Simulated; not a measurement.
Bh9+, configuration [Rn] 5f12 (the NIST ground configuration). Calculated with a radial shooting solver on a logarithmic mesh with Libxc functionals: scalar-relativistic Kohn-Sham, PBE, spin-polarised, spherical densities, finite nucleus; open shells are filled with parallel spins first (spin-orbit coupling, left out, can overturn this in heavy ions); Fermi nuclear charge, rms radius 5.97 fm (estimated from 0.836 A^(1/3) + 0.57 fm).

Normalised radial functions P(r) = r R(r), r in bohr:

r	5d down	6s up	6p up
0.0009576	0.0001	0.1251	0.0048
0.001106	0.0001	0.1340	0.0060
0.001277	0.0001	0.1429	0.0075
0.001475	0.0002	0.1518	0.0093
0.001703	0.0003	0.1603	0.0116
0.001952	0.0004	0.1677	0.0142
0.002254	0.0005	0.1746	0.0176
0.002603	0.0008	0.1801	0.0219
0.003006	0.0011	0.1837	0.0270
0.003472	0.0016	0.1847	0.0333
0.004009	0.0024	0.1824	0.0410
0.004593	0.0033	0.1765	0.0496
0.005305	0.0048	0.1655	0.0605
0.006127	0.0069	0.1488	0.0734
0.007075	0.0100	0.1256	0.0884
0.008171	0.0142	0.0953	0.1056
0.009437	0.0203	0.0576	0.1249
0.0109	0.0287	0.0128	0.1460
0.01249	0.0397	-0.0351	0.1669
0.01442	0.0555	-0.0897	0.1889
0.01665	0.0768	-0.1451	0.2091
0.01923	0.1051	-0.1965	0.2250
0.02221	0.1421	-0.2378	0.2334
0.02565	0.1889	-0.2616	0.2306
0.02939	0.2432	-0.2611	0.2138
0.03394	0.3109	-0.2300	0.1777
0.0392	0.3873	-0.1635	0.1203
0.04527	0.4675	-0.0631	0.0421
0.05228	0.5428	0.0621	-0.0526
0.06038	0.6004	0.1938	-0.1533
0.06917	0.6233	0.3001	-0.2397
0.07989	0.5961	0.3636	-0.3022
0.09226	0.4988	0.3484	-0.3134
0.1066	0.3212	0.2394	-0.2569
0.1231	0.0682	0.0462	-0.1298
0.1421	-0.2341	-0.1896	0.0504
0.1628	-0.5204	-0.3892	0.2329
0.188	-0.7597	-0.5000	0.3843
0.2172	-0.8625	-0.4470	0.4346
0.2508	-0.7735	-0.2179	0.3454
0.2896	-0.4778	0.1305	0.1212
0.3345	-0.0152	0.4805	-0.1811
0.3863	0.5231	0.6919	-0.4630
0.4426	0.9930	0.6689	-0.6129
0.5111	1.3435	0.3865	-0.5752
0.5903	1.4773	-0.0870	-0.3240
0.6817	1.3948	-0.6056	0.0787
0.7873	1.1560	-1.0156	0.5208
0.9093	0.8485	-1.2165	0.8840
1.042	0.5673	-1.1969	1.0790
1.203	0.3280	-1.0050	1.1015
1.389	0.1656	-0.7269	0.9621
1.605	0.0719	-0.4526	0.7279
1.853	0.0263	-0.2410	0.4774
2.14	0.0080	-0.1083	0.2693
2.452	0.0021	-0.0426	0.1343
2.832	0.0004	-0.0128	0.0534
3.27	0.0001	-0.0030	0.0171
3.777	0.0000	-0.0005	0.0043

5d down: eigenvalue -341.68 eV, 2 radial nodes at r = 0.127, 0.336 bohr, <r> = 0.643 bohr, 90 % of the charge inside 0.927 bohr. 6s up: eigenvalue -226.91 eV, 5 radial nodes at r = 0.0113, 0.0488, 0.127, 0.275, 0.576 bohr, <r> = 1.01 bohr, 90 % of the charge inside 1.42 bohr. 6p up: eigenvalue -166.53 eV, 4 radial nodes at r = 0.0484, 0.137, 0.308, 0.664 bohr, <r> = 1.21 bohr, 90 % of the charge inside 1.71 bohr.

Time and hardware: the run behind this needed 0.31 s on one thread (processor not recorded).
